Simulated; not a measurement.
Reaction (ligand exchange at the Si–C bond): `CC(C)[Si]O` + HCl → `O[Si]Cl` + `CCC`

Program: an electronic-structure code. Geometries: PBE0-D4/def2-TZVP. ΔE: electronic, gas phase. CCSD(T)/CBS adds triple-zeta CCSD(T) − MP2 to the extrapolated MP2 energy (def2 sets, frozen cores). This one scheme is used for every species. DFT in def2-TZVPP. B3LYP here is the variant with VWN-RPA as its local correlation; programs differ in this. Each species was taken in one conformer, which may not be the lowest.

`CC(C)[Si]O`:

```xyz
13

C     0.421    0.940    0.626
C     0.398   -0.349   -0.179
C    -0.340   -1.469    0.558
Si   -0.300   -0.258   -1.972
O    -0.717    1.335   -2.128
H     1.004    1.727    0.135
H    -0.592    1.325    0.794
H     0.864    0.793    1.616
H     1.436   -0.688   -0.334
H    -0.361   -2.398   -0.021
H    -1.379   -1.192    0.763
H     0.131   -1.692    1.521
H    -0.566    1.925   -1.381
```

HCl:

Cartesian coordinates in Å:
```
Cl -0.404 0.167 -0.467
H 0.404 -0.167 0.467
```

`O[Si]Cl`:

Z-matrix (Å, degrees):
```
O
Si 1 1.637
H 1 0.963 2 120.4
Cl 2 2.110 1 101.3 3 -0.0
```

`CCC`:

Z-matrix (Å, degrees):
```
C
C 1 1.519
H 1 1.094 2 111.1
H 1 1.094 2 111.1 3 119.5
H 1 1.093 2 111.7 3 -120.3
C 2 1.519 1 112.7 3 -59.7
H 2 1.095 1 109.5 3 178.2
H 2 1.095 1 109.5 3 62.4
H 6 1.094 2 111.0 1 59.7
H 6 1.093 2 111.7 1 -180.0
H 6 1.094 2 111.1 1 -59.7
```

```
             level  ΔE (eV)
           PBE0-D4    -1.76
            r2SCAN    -1.83
             B3LYP    -1.91
RPA@PBE/def2-TZVPP    -1.66
```

Problem. What does CCSD(T)/CBS give? (Estimate.)

Solution. The program gave: -1.73 eV. The listed levels differ from it by -0.03, -0.10, -0.18, 0.07 eV.

Largest T1 diagnostic among the species: 0.014.

In def2-TZVPP, CCSD(T) changes the Hartree–Fock value by +0.29 eV (the triples alone add +0.03 eV) and MP2 changes it by +0.25 eV. At CCSD(T), def2-SVP lies +0.07 eV from the extrapolated value and def2-TZVPP +0.03 eV.

CCSD(T)/CBS has its own doubt, a few kJ/mol and more with outer-core shells, so smaller differences from it don't rank the levels.

Wall-clock times of runs on species here (2 to 13 atoms): CCSD(T)/def2-SVP single point (4 runs), 0.1 to 5 s each; PBE0-D4/def2-TZVPP single point (4 runs), 0.2 to 2.6 s each; PBE0-D4/def2-TZVP relaxation (4 runs), 0.65 to 39 s each; CCSD(T)/def2-TZVPP single point (4 runs), 0.25 s to 2.8 min each; PBE0-D4/def2-TZVP vibrational analysis (4 runs), 1.5 s to 2.5 min each. They ran on 2 to 4 threads of Arm Neoverse V2 (where recorded). Some hosts were shared with other jobs. The program was a development build.
